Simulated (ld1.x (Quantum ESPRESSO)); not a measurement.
Scattering properties, TM potential for boron (B)

boron, norm-conserving Troullier–Martins (Kleinman–Bylander form), made with ld1.x (Quantum ESPRESSO) 7.5 (LDA (PZ), non-relativistic). Core [He], reference 2s1 2p2. Waves: 2s (bound): rc 1.15 bohr; 2p (bound): rc 3.90 bohr; 3d channel at -0.1 Ry: rc 3.65 bohr. Local part: the d channel. Core correction: Bessel-smoothed model core, default radius (core density twice the valence density).

The phase is arctan(r·u′/u) with u = r·R(r), unwrapped; energies in Ry, scanned from -3 to 5 Ry. A pole is an energy at which the radial function vanishes at the test radius. The pseudo phase is shifted by a multiple of π to meet the all-electron one at the reference energy, and phase errors are pseudo minus all-electron; the curves can meet again beyond the range given. Levels narrower than the energy grid can be missing from the lists of poles.

```json
{"channel": "s", "radius (bohr)": "4.25", "reference energy (Ry)": "-0.72", "poles, all-electron": "-0.68, 1.35, 4.54", "poles, pseudo": "-0.68, 1.31, 4.66", "unbroken range about the reference energy with phases within 0.05 rad": "below 0.3", "phase error 1 Ry above the reference energy (rad)": "-0.049"}
{"channel": "p", "radius (bohr)": "4.25", "reference energy (Ry)": "-0.31", "poles, all-electron": "-0.22, 1.48, 4.35", "poles, pseudo": "-0.22, 1.74", "unbroken range about the reference energy with phases within 0.05 rad": "below 0.3", "phase error 1 Ry above the reference energy (rad)": "+0.260"}
{"channel": "d", "radius (bohr)": "4.25", "reference energy (Ry)": "-0.10", "poles, all-electron": "1.10, 3.42", "poles, pseudo": "1.11, 3.64", "unbroken range about the reference energy with phases within 0.05 rad": "below 1.7", "phase error 1 Ry above the reference energy (rad)": "+0.005"}
```

Note: ghost state, extra bound levels that the all-electron valence spectrum of the same l lacks: s at -276.4 eV. A true bound ghost makes a file unfit for plane-wave use.

Phases in the s channel:

| E (Ry) | all-electron | pseudo |
| --- | --- | --- |
| -3.00 | 1.429 | 1.429 |
| -2.76 | 1.422 | 1.422 |
| -2.52 | 1.414 | 1.414 |
| -2.28 | 1.405 | 1.405 |
| -2.04 | 1.393 | 1.393 |
| -1.80 | 1.379 | 1.379 |
| -1.56 | 1.360 | 1.360 |
| -1.32 | 1.332 | 1.332 |
| -1.08 | 1.282 | 1.282 |
| -0.84 | 1.047 | 1.047 |
| -0.60 | -1.711 | -1.711 |
| -0.36 | -1.861 | -1.862 |
| -0.12 | -2.006 | -2.009 |
| 0.12 | -2.341 | -2.357 |
| 0.36 | -3.444 | -3.502 |
| 0.60 | -4.284 | -4.308 |
| 0.84 | -4.529 | -4.542 |
| 1.08 | -4.638 | -4.648 |
| 1.32 | -4.706 | -4.715 |
| 1.56 | -4.758 | -4.768 |
| 1.80 | -4.810 | -4.822 |
| 2.04 | -4.872 | -4.889 |
| 2.28 | -4.969 | -5.000 |
| 2.52 | -5.192 | -5.271 |
| 2.76 | -6.098 | -6.353 |
| 3.00 | -7.300 | -7.350 |
| 3.24 | -7.589 | -7.597 |
| 3.48 | -7.697 | -7.696 |
| 3.72 | -7.755 | -7.751 |
| 3.96 | -7.793 | -7.787 |
| 4.20 | -7.821 | -7.814 |
| 4.44 | -7.845 | -7.836 |
| 4.68 | -7.866 | -7.855 |
| 4.92 | -7.886 | -7.873 |

The calculation behind this needed 1.5 s of wall time on one thread (processor not recorded).
